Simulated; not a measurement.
Species: Fl. Configuration: [Rn] 5f14 6d10 7s1 7p3 (a chosen configuration; the ground configuration is not known). Method: Dirac Kohn-Sham, BLYP, spin-unpolarised, spherical densities, point nucleus; open shells fill j = l - 1/2 first; computed with a radial shooting solver on a logarithmic mesh with Libxc functionals.

Unscreened Slater integrals over Kohn-Sham orbitals (eV). Large and small components are both included.

F0(7p3/2,7p3/2): 6.2026
F2(7p3/2,7p3/2): 3.2382
F0(7p3/2,7p1/2): 7.2146
G2(7p3/2,7p1/2): 2.9972
F0(7p3/2,6d5/2): 7.8759
F2(7p3/2,6d5/2): 2.2836
G1(7p3/2,6d5/2): 0.94132
G3(7p3/2,6d5/2): 0.74242
F0(7p3/2,7s1/2): 7.5942
G1(7p3/2,7s1/2): 2.7380
F0(7p1/2,7p1/2): 9.1461
F0(7p1/2,6d5/2): 10.894
G3(7p1/2,6d5/2): 2.4595
F0(7p1/2,7s1/2): 10.064
G1(7p1/2,7s1/2): 6.5481
F0(6d5/2,6d5/2): 15.388
F2(6d5/2,6d5/2): 8.1742
F4(6d5/2,6d5/2): 5.4863
F0(6d5/2,7s1/2): 12.760
G2(6d5/2,7s1/2): 4.6592
F0(7s1/2,7s1/2): 11.381

The run behind this needed 0.35 s of wall time on one thread of Arm Neoverse N1. The host was shared with other jobs.
